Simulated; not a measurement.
The numbers below are computed, except where a source is named.
Effect of the nuclear size on neutral bohrium, [Rn] 5f14 6d5 7s2. Code: a radial shooting solver on a logarithmic mesh with Libxc functionals. Model: Dirac Kohn-Sham, LDA (Slater exchange, Perdew-Wang correlation), spin-unpolarised, spherical densities, finite nucleus; open shells are shared between the two j in proportion to 2j + 1; Fermi nuclear charge, rms radius 5.97 fm. The rms radius is varied about that value; shifts are against it.

rms radius (fm) = 5.3342: total energy shift (eV) -324; density at nucleus (e/bohr^3) 2.451e+07; 1s1/2 shift (meV) -118000; 2s1/2 shift (meV) -23700; 6s1/2 shift (meV) -100; 6p1/2 shift (meV) -7.94; 7s1/2 shift (meV) -8.90; 6d5/2 shift (meV) 4.11; 7p1/2 (empty) shift (meV) 0.878
rms radius (fm) = 5.6746: total energy shift (eV) -152; density at nucleus (e/bohr^3) 2.33e+07; 1s1/2 shift (meV) -55600; 2s1/2 shift (meV) -11100; 6s1/2 shift (meV) -47.2; 6p1/2 shift (meV) -3.74; 7s1/2 shift (meV) -4.18; 6d5/2 shift (meV) 1.93; 7p1/2 (empty) shift (meV) 0.412
rms radius (fm) = 5.9733: total energy shift (eV) 0; density at nucleus (e/bohr^3) 2.234e+07; 1s1/2 shift (meV) 0.000; 2s1/2 shift (meV) 0.000; 6s1/2 shift (meV) 0.000; 6p1/2 shift (meV) 0.000; 7s1/2 shift (meV) 0.000; 6d5/2 shift (meV) 0.000; 7p1/2 (empty) shift (meV) 0.000
rms radius (fm) = 6.5169: total energy shift (eV) 281; density at nucleus (e/bohr^3) 2.079e+07; 1s1/2 shift (meV) 103000; 2s1/2 shift (meV) 20500; 6s1/2 shift (meV) 86.9; 6p1/2 shift (meV) 6.94; 7s1/2 shift (meV) 7.70; 6d5/2 shift (meV) -3.57; 7p1/2 (empty) shift (meV) -0.758
rms radius (fm) = 7.1321: total energy shift (eV) 603; density at nucleus (e/bohr^3) 1.93e+07; 1s1/2 shift (meV) 220000; 2s1/2 shift (meV) 44100; 6s1/2 shift (meV) 187; 6p1/2 shift (meV) 15.0; 7s1/2 shift (meV) 16.5; 6d5/2 shift (meV) -7.67; 7p1/2 (empty) shift (meV) -1.63

Slopes of the eigenvalues against <r^2> in GHz/fm^2, as finite differences over the two radii next to the reference (eigenvalue slopes, not the field-shift constants of lines): 1s1/2 3720000, 2s1/2 745000, 6s1/2 3160, 6p1/2 252, 7s1/2 280, 6d5/2 -130, 7p1/2 (empty) -27.5.

Time and hardware: 5 timed runs behind this needed 0.23 to 0.24 s of wall time each (median 0.23 s), on one thread (processor not recorded).
